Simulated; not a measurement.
The samarium ion Sm+, configuration [Kr] 4d10 4f6 5s2 5p5.75 6s1 7s0.25 (fractional occupations, a model configuration). Calculated with a radial shooting solver on a logarithmic mesh with Libxc functionals: scalar-relativistic Kohn-Sham, PBE, spin-polarised, spherical densities, finite nucleus; open shells are filled with parallel spins first (spin-orbit coupling, left out, can overturn this in heavy ions); Fermi nuclear charge, rms radius 5.0819 fm.

Local quantities along the radius. ELF = 1/(1 + alpha^2) is the electron localisation function; alpha = (tau - tau_W)/tau_unif compares the Pauli kinetic energy density with that of the uniform gas (summed over spins); -r V(r) is the screened charge that the Kohn-Sham potential of spin up presents (atomic units); s = |grad rho|/(2 (3 pi^2)^(1/3) rho^(4/3)) is the reduced gradient. tau is taken from the large components.

r (bohr)	ELF	alpha	-r V(r)	s
0.001843	0.999	0.02609	61.40	0.6410
0.002559	0.999	0.02920	61.15	0.5847
0.003552	0.999	0.03477	60.80	0.5533
0.00497	0.998	0.04517	60.30	0.5439
0.0069	0.996	0.06481	59.64	0.5568
0.009578	0.989	0.1064	58.75	0.5931
0.0133	0.959	0.2063	57.57	0.6530
0.01846	0.819	0.4704	56.03	0.7161
0.02583	0.460	1.083	53.99	0.6798
0.03585	0.333	1.416	51.47	0.4302
0.04977	0.572	0.8646	48.42	0.2802
0.0691	0.746	0.5840	44.71	0.3741
0.09592	0.555	0.8961	40.33	0.4979
0.1342	0.345	1.377	35.25	0.3085
0.1863	0.666	0.7086	30.01	0.2523
0.2587	0.688	0.6741	24.62	0.5238
0.3591	0.220	1.883	19.28	0.4722
0.5024	0.640	0.7505	14.31	0.1997
0.6975	0.673	0.6975	9.971	0.4991
0.9682	0.336	1.407	6.700	0.6303
1.344	0.512	0.9758	4.549	0.5255
1.866	0.584	0.8440	3.139	0.8866
2.611	0.201	1.992	2.285	1.447
3.625	0.328	1.431	1.925	1.526
5.032	0.172	2.192	1.642	2.401
6.985	0.025	6.281	1.475	1.769
9.696	0.708	0.6427	1.398	2.762
13.57	0.996	0.05949	1.357	8.619
18.84	1.000	0.01056	1.137	42.72

On this mesh the ELF has minima near r = 0.036, 0.13, 0.36, 0.97, 3.1, 7.0 bohr, which separate the shells, and maxima near 0.069 (0.75), 0.22 (0.75), 0.59 (0.74), 1.6 (0.62), 4.3 (0.47).

Cost: the run behind this took 0.36 s of wall time on one thread (processor not recorded).
